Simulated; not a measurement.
Coupled-cluster diagnostics for Ga₃N₃⁺ (the lowest doublet isomer of a short search).

Geometry of the doublet (PBE-D4/def2-SVP):

```xyz
6

Ga    0.6277   -0.5236    1.3151
Ga    0.4918    1.3083   -0.5665
Ga   -1.1118   -0.7663   -0.7575
N     1.4880    1.0487    0.9945
N    -0.8226    0.7251   -1.7610
N    -0.6731   -1.7923    0.7753
```

Correlated methods freeze 30 core orbitals; core or outer-core shells of Ga are correlated, in sets that lack core-valence functions. The structure comes from a short search, and lower isomers may exist.

Task: Estimate the CCSD(T) correlation energy, the shares of MP2 and (T), T1 and the reference's ⟨S²⟩ for: charge 1, doublet, own geometry in def2-SVP; and the rough time on 4 threads of Arm Neoverse V2 on a shared host.

Result: 
```csv
state,basis,correlation (eV),MP2 share (%),(T) share (%),T1,⟨S²⟩ (pure),wall time,remarks
"charge 1, doublet, own geometry",def2-SVP,-30.512,98.0,5.4,0.033,0.96 (0.75),1.8 min,spin-contaminated
```
Customary marks for T1 are 0.02 (closed shells), 0.045 (open shells) and about 0.05 (3d metals). T1 exceeds 0.02 in 1 of 1 rows and 0.045 in 0; the higher it lies, the less the single-reference result can be trusted.
